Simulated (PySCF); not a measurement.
H3ClMgSi (SMILES [SiH3][Mg][Cl]), singlet, geometry from GFN2-xTB (such geometries of metal compounds can be far from the true shape), with bond 2-1 at 1.8 times its length.

Input for PySCF:
```python
from pyscf import gto, scf, mcscf
import numpy

mol = gto.M(
    atom='''
Mg    0.51659587    0.05768060   -0.51003876
Cl   -1.78495399    3.12501531   -1.21702085
Si    0.40949217   -1.73194106    1.18868704
H     0.39867677   -3.12075333    0.68626367
H    -0.85862766   -1.56527193    1.93581876
H     1.48264016   -1.70880973    2.20447611
''',
    basis='def2-svp',
    verbose=4,
)

mf = scf.RHF(mol)
mf.kernel()
mc = mcscf.CASSCF(mf, 9, 8)
mc.fix_spin_(ss=0.0)
mc.kernel()
occ = numpy.linalg.eigvalsh(mc.fcisolver.make_rdm1(mc.ci, mc.ncas, mc.nelecas))[::-1]
ss = mc.fcisolver.spin_square(mc.ci, mc.ncas, mc.nelecas)[0]
print('natural occupations', occ.round(4), ' <S^2>', round(ss, 4))
```

Problem. What is the computed number of basis functions (CASSCF(8,9)/def2-SVP (PySCF))?

Solution. 69

Problem. What is the computed SCF-reference Mulliken (on the basis functions themselves) charges in atom order (CASSCF(8,9)/def2-SVP)?

Solution. Mg1 0.61, Cl2 -0.64, Si3 0.33, H4 -0.10, H5 -0.09, H6 -0.10

Problem. Give the SCF-reference dipole moment at the level CASSCF(8,9)/def2-SVP.

Solution. 11.76 D

Problem. Give the natural occupations of the active orbitals at the level CASSCF(8,9)/def2-SVP.

Solution. 1.99, 1.99, 1.96, 1.86, 0.15, 0.02, 0.02, 0.01, 0.01

Problem. Give the nuclear repulsion energy at the level CASSCF(8,9)/def2-SVP.

Solution. 110.8374 Eh

Problem. Predict the SCF-reference HOMO energy from CASSCF(8,9)/def2-SVP.

Solution. -8.03 eV
